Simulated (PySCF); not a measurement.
Species: C4H4BBrO.
SMILES: `c1oc(c(c1)B)Br`

Jobs on this species (11 atoms, 76 electrons) with PySCF (density fitting). Hardware of each: one thread, Arm Neoverse V1 (aarch64) (shared host). Times come from a shared host and carry two figures at best. Peak memory is the resident size of the whole Python process, interpreter and libraries included.

| level and settings | work | basis functions | SCF cycles | wall time | peak memory |
| --- | --- | --- | --- | --- | --- |
| delta-SCF UKS SCAN, def2-TZVP on the ionised atom, pcseg-1 elsewhere, spin-free X2C | ΔSCF core ionisation, 6 holes | 148 | ? | ? | ? |
| delta-SCF UKS SCAN, pcX-2 on the ionised atom, pcseg-1 elsewhere, spin-free X2C | ΔSCF core ionisation, 6 holes | 162 | ? | ? | ? |
| delta-SCF UKS PBE, pcX-2 on the ionised atom, pcseg-1 elsewhere, spin-free X2C | ΔSCF core ionisation, 6 holes | 162 | 118 | 31 s | 0.55 GiB |
| delta-SCF UKS PBE0, pcX-2 on the ionised atom, pcseg-1 elsewhere, spin-free X2C | ΔSCF core ionisation, 6 holes | 162 | 105 | 73 s | 0.65 GiB |
| delta-SCF UKS SCAN, pcX-2 on the ionised atom, pcseg-1 elsewhere, non-relativistic | ΔSCF core ionisation, 6 holes | 162 | 128 | 51 s | 0.62 GiB |
| delta-SCF UKS SCAN, pcX-1 on the ionised atom, pcseg-1 elsewhere, spin-free X2C | ΔSCF core ionisation, 6 holes | 141 | 128 | 44 s | 0.45 GiB |
| delta-SCF UKS HF, pcX-2 on the ionised atom, pcseg-1 elsewhere, spin-free X2C | ΔSCF core ionisation, 6 holes | 162 | 136 | 65 s | 0.66 GiB |
| delta-SCF UKS B3LYP, pcX-2 on the ionised atom, pcseg-1 elsewhere, spin-free X2C | ΔSCF core ionisation, 6 holes | 162 | 105 | 74 s | 0.75 GiB |
| PBE0-D3(BJ)/def2-SVP, grid level 1 | geometry optimisation from a GFN2-xTB start shaken at random | 136 | 66 | 79 s | 0.52 GiB |

Question: Fill in the missing figures.

Answer: 
- delta-SCF UKS SCAN, def2-TZVP on the ionised atom, pcseg-1 elsewhere, spin-free X2C; ΔSCF core ionisation, 6 holes: 50 s, 0.50 GiB, 130 SCF cycles
- delta-SCF UKS SCAN, pcX-2 on the ionised atom, pcseg-1 elsewhere, spin-free X2C; ΔSCF core ionisation, 6 holes: 53 s, 0.62 GiB, 129 SCF cycles

Question: What do all jobs in the table cost together?

Answer: About 8.7 min; the longest takes about 15 % of that, and about 2.5 times as long as the shortest.
